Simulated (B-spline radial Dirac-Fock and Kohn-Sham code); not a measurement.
## Hs: L3-M45M45 lines in intermediate coupling

System: neutral hassium in the configuration [Rn] 5f14 6d6 7s1 7p1 (not the ground configuration).

Input of the calculation (task.json; shells as n, l, electrons):

```json
{"items": [{
  "Z": 108,
  "q": 0,
  "cfg": [[1, 0, 2], [2, 0, 2], [2, 1, 6], [3, 0, 2], [3, 1, 6], [3, 2, 10], [4, 0, 2], [4, 1, 6], [4, 2, 10], [4, 3, 14], [5, 0, 2], [5, 1, 6], [5, 2, 10], [5, 3, 14], [6, 0, 2], [6, 1, 6], [6, 2, 6], [7, 0, 1], [7, 1, 1]],
  "A": 269,
  "rrms": 5.9666,
  "do": ["binding", "quiet", "double"]
}]}
```

Command: `python xray_run.py task.json out`

The computed values come from a radial finite-basis atomic code: multi-electron Dirac-Fock with separately optimised hole states, Breit and Lamb-shift corrections added in first order. The two-hole levels come from diagonalising the Coulomb interaction among the jj configurations; intensities are independent-particle Coulomb rates. Kinetic energies are from the vacuum level. The model has no electron correlation. Open outer shells are spectators and are not coupled to the holes.

```
kinetic energy (eV)  J  leading jj holes (weight)  leading LS term (weight)  intensity (%)
            12916.4  0                M4M4 (1.00)                ³P0 (0.57)            0.5
            12953.3  2                M4M4 (1.00)                ³F2 (0.65)            2.6
            13314.2  4                M4M5 (1.00)                ¹G4 (0.82)           47.3
            13315.2  1                M4M5 (1.00)                ³P1 (1.00)            0.4
            13322.3  2                M4M5 (1.00)                ³P2 (0.51)            6.1
            13337.5  3                M4M5 (1.00)                ³F3 (1.00)            8.2
            13663.0  0                M5M5 (1.00)                ¹S0 (0.57)            1.4
            13695.0  2                M5M5 (1.00)                ¹D2 (0.48)            7.5
            13708.0  4                M5M5 (1.00)                ³F4 (0.82)           26.0
```

The strongest line, by its leading LS label ¹G4, lies at 13314.2 eV. The mean weight of the leading component is 1.00 in jj and 0.71 in LS coupling, so jj labels describe these levels better.
